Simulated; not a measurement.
Reaction (redistribution): `C[SiH]1CO1` + `[CH3][Al]([F])[CH2][SiH3]` → `[SiH3]C[SiH]1CO1` + `[CH3][Al]([CH3])[F]`

Isolated molecules relaxed with PBE0-D4/def2-TZVP; ΔE leaves out vibrations. CBS: MP2 limit from def2 TZ/QZ plus the TZ coupled-cluster correction, frozen cores. Functionals use def2-TZVPP. One conformer a species, not always the lowest.

```tsv
level	ΔE (kJ/mol)
r2SCAN-D4	7.7
ωB97X-V	6.9
ωB97M-V	6.6
PBE	7.4
r2SCAN	7.9
HF/def2-TZVPP	8.6
MP2/def2-TZVPP	6.8
HF/def2-QZVPP	8.6
```

What does CCSD(T)/CBS give? (Estimate.)

The calculation gave: +6.8 kJ/mol. The listed levels differ from it by 0.9, 0.1, -0.2, 0.6, 1.1, 1.8, 0.0, 1.8 kJ/mol.

Largest T1 diagnostic among the species: 0.013.

CCSD(T)/CBS has its own doubt, a few kJ/mol and more with outer-core shells, so smaller differences from it don't rank the levels.

Wall-clock times of runs on species here: CCSD(T)/def2-TZVPP single point (4 runs), 1.7 to 6.4 min each. They ran on 2 to 4 threads of various Arm Neoverse processors (where recorded). Some shared hosts; development build.
